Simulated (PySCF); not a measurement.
# Löwdin shares of the frontier orbitals

Compound: C5H10P2.
Geometry (GFN2-xTB, Å), atoms numbered from 1 in this order:
```
atom  x, y, z in Å
C1     3.6712    0.8834    0.1581
C2     2.4091    0.2179    0.3833
C3     1.3656   -0.3700    0.5185
P4    -0.1956   -1.0961    0.8747
C5    -1.0564   -0.6204   -0.7137
P6    -1.4206    1.2001   -0.5935
C7    -2.8858    1.1091    0.5266
H8     4.4020    0.1795   -0.2409
H9     3.5366    1.6967   -0.5548
H10    4.0475    1.2933    1.0954
H11    0.1605   -2.3858    0.4387
H12   -1.9780   -1.2001   -0.8225
H13   -0.4003   -0.8026   -1.5685
H14   -2.1571    1.2518   -1.7876
H15   -2.5453    0.8190    1.5206
H16   -3.6201    0.3897    0.1668
H17   -3.3404    2.0961    0.5888
```

Method: TDDFT CAM-B3LYP/def2-SVPD, vertical, gas phase, core orbitals frozen in the response in PySCF.

Kohn–Sham orbitals with the atoms that hold most of them (Löwdin shares over 4%, at most four atoms; ? is withheld):

| orbital | ε (eV) | atoms |
| --- | --- | --- |
| HOMO-3 | -9.91 | C3 28%, P4 26%, C2 19%, C5 8% |
| HOMO-2 | -8.92 | C3 34%, C2 31%, P4 7%, C1 6% |
| HOMO-1 | -8.17 | ? |
| HOMO | -7.90 | P4 29%, C3 17%, C2 16%, P6 13% |
| LUMO | ? | ? |
| LUMO+1 | 1.38 | C1 28%, C2 18%, C3 11%, H8 10% |
| LUMO+2 | 1.45 | P6 17%, P4 13%, C7 12%, C5 8% |

(1) Which atoms hold the HOMO-1, and with what shares?

(2) Give the leading atoms of the LUMO.

(3) What is the LUMO energy, and the HOMO–LUMO gap?

Results:

(1) P6 (bonded to 2 C and H) 47%; C5 (bonded to 2 P and 2 H) 10%; C7 (bonded to P and 3 H) 9%; P4 (bonded to 2 C and H) 8%. By element: phosphorus 55%, carbon 19% or more.

(2) P4 (bonded to 2 C and H) 18%; C5 (bonded to 2 P and 2 H) 12%; P6 (bonded to 2 C and H) 11%; H11 (bonded to P) 10%. By element: phosphorus 30%, carbon 12% or more, hydrogen 10% or more.

(3) ε(LUMO) = 0.86 eV; the gap is 8.75 eV (0.3217 hartree).

Q: The HOMO–LUMO gap is 8.75 eV. Where does the response calculation put the lowest singlet, and from which orbitals?

A: S1 is at 5.38 eV (f = 0.012), 3.37 eV below the gap, made of HOMO→LUMO (62%). Without the coupling terms of the response equations the lowest excitation would equal the gap.

Next come S2 at 5.97 eV (f 0.022), HOMO-1→LUMO (48%), HOMO→LUMO+3 (12%); S3 at 6.08 eV (f 0.038), HOMO→LUMO+2 (21%), HOMO-1→LUMO (21%), HOMO→LUMO (13%); S4 at 6.37 eV (f 0.0073), HOMO→LUMO+1 (34%), HOMO→LUMO+4 (10%), HOMO→LUMO (9%); S5 at 6.44 eV (f 0.053), HOMO-1→LUMO+2 (36%), HOMO-2→LUMO+3 (23%).

Löwdin shares depend on the basis, the more so with diffuse functions.

One conformer stands for the species.

Cost: the TDDFT CAM-B3LYP/def2-SVPD run behind this (17 atoms in its input) took 48 s of wall time on one thread of Arm Neoverse V1, with a peak memory of 1 GiB. The host was shared, so the time is rough.
